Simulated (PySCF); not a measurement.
B(H)3(SMe2) cation (C₂H₉BS), SMILES B.CSC (of its parts, which are bonded in the computed structure), charge +1, multiplicity 2. Atoms are numbered in the order given.

```xyz
13

B      1.5095     0.3356     0.8587
H      2.3178    -0.5377     0.9188
H      1.8030     1.5341     0.5380
H      1.5478     1.2397     1.7676
C     -0.0255    -1.4268    -0.9079
S     -0.2256    -0.1520     0.3807
C     -0.9987     1.2571    -0.4802
H      0.5468    -1.0241    -1.7535
H     -1.0339    -1.7369    -1.2108
H      0.5017    -2.2671    -0.4367
H     -0.4059     1.5384    -1.3602
H     -1.0573     2.0818     0.2431
H     -2.0123     0.9440    -0.7630
```
Charge +1, spin multiplicity 2.

The structure is a stationary point at B3LYP-D3(BJ)/def2-SVP. The multiplicity is an assumed one; no other spin state was optimised. The isomer is the one that the SMILES or the coordinates give; other isomers of the formula were not compared.

Level of theory: r2SCAN/def2-TZVP run with PySCF.

Gas-phase values at a fixed geometry.

Task: Estimate the frontier levels, dipole moment and polarisability. (An estimate is asked for; the answer gives what the named calculation found.)

Result: 
| Property | Value |
|---|---|
| α spin, highest occupied and lowest empty level | -12.15 and -5.76 eV |
| β spin, highest occupied and lowest empty level | -13.08 and -10.05 eV |
| dipole moment about the centre of nuclear charge | 1.48 D |
| mean static polarisability | 60.4 bohr³ (8.95 Å³) |
| polarisability, principal values | 47.1, 62.4, 71.8 bohr³ |
| ⟨S²⟩ | 0.755 (pure state 0.75) |
